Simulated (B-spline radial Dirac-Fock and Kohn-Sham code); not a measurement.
**Core and valence levels of Th²⁺**

System: the Th²⁺ ion in the configuration [Rn] 5f1 6d1, inside a Watson sphere of charge -2 and radius 2.2 Å (a model of the Madelung potential; inside it an electron's potential energy is raised by 13.1 eV); nuclear rms radius 5.7848 fm (A = 232).

The computed values come from an atomic code on a B-spline grid: Dirac-Fock (average of configuration) total-energy differences with a finite nucleus, the Breit interaction including its frequency dependence, and self-energy and vacuum-polarisation corrections. Correlation energy is missing from these numbers. Energies are counted from the vacuum level.

All terms are in eV, carry their sign (relaxation lowers the binding energy) and add up to the binding energy; ⟨r⟩ is the mean radius of the orbital in the initial state.

```
subshell  −ε (Koopmans)  relaxation    Breit  self-energy  vacuum polarisation  binding energy  ⟨r⟩ (bohr)
       K       110431.4     -102.79  -444.44      -312.34                75.53        109647.3       0.014
      L1        20636.9      -61.62   -54.40       -50.26                11.67         20482.2       0.058
      L2        19857.2      -67.29   -90.04        -3.84                 1.24         19697.3       0.048
      L3        16420.1      -61.62   -48.92        -4.53                -0.36         16304.7       0.057
      M1         5250.0      -34.80   -10.57       -11.79                 2.71          5195.6       0.152
      M2         4897.1      -36.34   -17.95        -1.18                 0.32          4841.9       0.143
      M3         4101.3      -33.22    -9.03        -1.18                -0.11          4057.8       0.161
      M4         3541.2      -36.84    -7.82         0.78                -0.12          3497.2       0.139
      M5         3379.2      -35.81    -5.10         0.36                -0.12          3338.6       0.144
      N1         1361.0      -15.97    -2.32        -3.09                 0.72          1340.4       0.331
      N2         1202.0      -16.09    -4.08        -0.24                 0.08          1181.7       0.330
      N3          994.3      -14.45    -1.72        -0.24                -0.04           977.9       0.365
      N4          738.8      -14.66    -1.20         0.24                -0.04           723.1       0.363
      N5          700.1      -14.17    -0.56         0.14                -0.04           685.5       0.374
      N6          363.6      -14.84     0.11         0.20                -0.03           349.1       0.367
      N7          353.9      -14.58     0.39         0.17                -0.03           339.8       0.372
      O1          310.0       -6.35    -0.44        -0.72                 0.17           302.6       0.703
      O2          247.0       -6.09    -0.79        -0.02                 0.01           240.1       0.734
      O3          199.7       -5.37    -0.25        -0.03                -0.01           194.0       0.809
      O4          104.2       -4.68    -0.09         0.07                -0.01           99.45       0.917
      O5          97.05       -4.47     0.03         0.05                -0.01           92.65       0.946
    O6,7           5.90       -1.80     0.09         0.03                 0.00            4.21       1.652
      P1          52.90       -1.68    -0.07        -0.14                 0.03           51.04       1.580
      P2          32.99       -1.46    -0.12         0.00                 0.00           31.41       1.749
      P3          24.68       -1.13    -0.03         0.00                 0.00           23.52       1.961
    P4,5           4.04       -0.16     0.00         0.01                 0.00            3.89       3.357
```

For the deepest level, K (1s), the Breit terms make up -0.405 % of the binding energy, QED -0.216 % and orbital relaxation -0.094 %.

Spin-orbit splittings: 2p 3392.7 eV, 3p 784.1 eV, 3d 158.6 eV, 4p 203.8 eV, 4d 37.68 eV, 4f 9.24 eV, 5p 46.10 eV, 5d 6.81 eV.
